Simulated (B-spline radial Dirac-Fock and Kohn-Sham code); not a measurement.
# Pa³⁺: input and output of one calculation

ΔSCF core binding energies without Breit or QED terms, calculated with a B-spline atomic structure program. Keys: rel is the Hamiltonian (dirac, or spin-free x2c and nr, where L3 and M5 stand for the whole 2p and 3d shells), method is hf or an exchange,correlation pair (spin-unpolarised, also for the hole states), nuc the nuclear model, radius_factor scales its radius, rmax is the box in bohr, h the logarithmic mesh step, order the B-spline order, points the quadrature points per cell, c_factor scales the speed of light, and damp, ndamp, maxit and tol steer the iteration. The run stops when the commutator error falls below 10·tol·max(1, Z/10), or the numerical noise floor, and the energy has settled to about 1e-8 Ha; the virial ratio is −V/T.

Input (task.json):

```json
{"items": [{"Z": 91, "q": 3, "cfg": [[1, 0, 2], [2, 0, 2], [2, 1, 6], [3, 0, 2], [3, 1, 6], [3, 2, 10], [4, 0, 2], [4, 1, 6], [4, 2, 10], [4, 3, 14], [5, 0, 2], [5, 1, 6], [5, 2, 10], [5, 3, 2], [6, 0, 2], [6, 1, 6]], "A": 231, "rrms": 5.6995, "do": "settings", "holes": ["K", "L3", "M5"],
  "settings": [{"rel": "dirac", "method": "hf", "nuc": "fermi", "radius_factor": 1.0, "rmax": 45.0, "h": 0.18, "order": 8, "points": 10, "c_factor": 1.0, "maxit": 60, "damp": 0.5, "ndamp": 3, "tol": 1e-08}]}]}
```

Command: `python xray2_run.py task.json out`

Ground-state iterations:

```
iter   energy (Ha)        error
   1   -27266.91719441  2.10e+00
   2   -27272.20411972  1.38e-01
   3   -27272.93326920  4.65e-02
   4   -27273.01393005  1.82e-02
   5   -27273.02311721  5.81e-03
   6   -27273.02449621  1.29e-03
   7   -27273.02455720  4.63e-04
   8   -27273.02456465  3.75e-05
   9   -27273.02456470  2.80e-06
  10   -27273.02456470  3.60e-07
```

The ground state converged in 10 iterations, with total energy -27273.02456 Ha, virial ratio 1.82281 and highest orbital energy -29.27 eV. ΔSCF binding energies: K (1s) 113330.7 eV, L3 (2p3/2) 16815.4 eV, M5 (3d5/2) 3477.3 eV.
